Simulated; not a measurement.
The gradient vanishes at this geometry of SiH5.

```xyz
6

Si     0.0000     0.0000     0.0000
H      1.6068     0.0000     0.0000
H      0.4965     1.5283     0.0000
H     -1.3000     0.9445     0.0000
H     -1.3000    -0.9445     0.0000
H      0.4965    -1.5283     0.0000
```
Charge 0, spin multiplicity 2.

Problem. A frequency calculation with PBE-D3(BJ)/def2-TZVP, unrestricted follows. What does it show?

Solution. Saddle of order 5, 1833i, 1833i, 369i, 365i cm⁻¹. Modes (cm⁻¹): 1833i, 1833i, 369i, 365i, 365i, 653, 653, 1286, 1286, 1622, 1622, 1709. The lowest imaginary mode moves mainly H4, H5, H6, H3. Stepping along it and relaxing lowers the energy by 109.8 kcal/mol: the bonds are kept, in a shape that is trigonal bipyramidal (that point against this one: H–Si 1.51/1.60 against 1.61 Å; sorted bond angles differing by up to 54°, perhaps another electronic state), and the point group is then D3h (minimum). The finite-difference Hessian keeps the D3 coordination weights fixed. At the final point <S²> = 0.76. At the first point: <S²> is 1.78 against 0.75 for a pure state, so the energy is that of a mixture of spin states.
